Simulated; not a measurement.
Q: All-electron atom: the dubnium ion Db4+ in [Rn] 5f14 6d1 (the NIST ground configuration). Calculated with a radial shooting solver on a logarithmic mesh with Libxc functionals: Dirac Kohn-Sham, LDA (Slater exchange, VWN5 correlation), spin-unpolarised, spherical densities, point nucleus; open shells are shared between the two j in proportion to 2j + 1. Some entries of the table are withheld. Estimate them.

orbital,occ.,eigenvalue (eV),r(max) (bohr)
1s1/2,2,-161737.9,(1)
2s1/2,2,-31899.93,0.03897
2p1/2,2,-30861.37,0.02652
2p3/2,4,-23275.96,0.03736
3s1/2,2,-8406.809,0.1113
3p1/2,2,-7940.741,0.1021
3p3/2,4,-6133.246,0.1233
3d3/2,4,-5446.601,0.09369
3d5/2,6,-5114.891,0.09904
4s1/2,2,-2332.663,0.2465
4p1/2,2,-2116.249,(2)
4p3/2,4,-1614.678,(3)
4d3/2,4,-1287.825,0.2673
4d5/2,6,-1201.990,0.2779
4f5/2,6,-771.0816,0.2294
4f7/2,8,-746.5623,0.2339
5s1/2,2,-590.0027,0.4962
5p1/2,2,-498.3583,0.5044
5p3/2,4,-361.9416,0.5815
5d3/2,4,-231.6776,0.6088
5d5/2,6,-211.8946,0.6321
6s1/2,2,-123.7237,1.021
6p1/2,2,-94.6271,1.093
6p3/2,4,-71.0676,1.301
5f5/2,6,-64.7501,0.7162
5f7/2,8,-61.3837,0.7314
6d3/2,0.4,-39.5541,1.636
6d5/2,0.6,-37.6456,1.717

A: 
(1) 1s1/2 r(max) (bohr): 0.006171
(2) 4p1/2 r(max) (bohr): 0.2416
(3) 4p3/2 r(max) (bohr): 0.2811

Cost: the calculation behind this needed 0.25 s on one thread (processor not recorded).
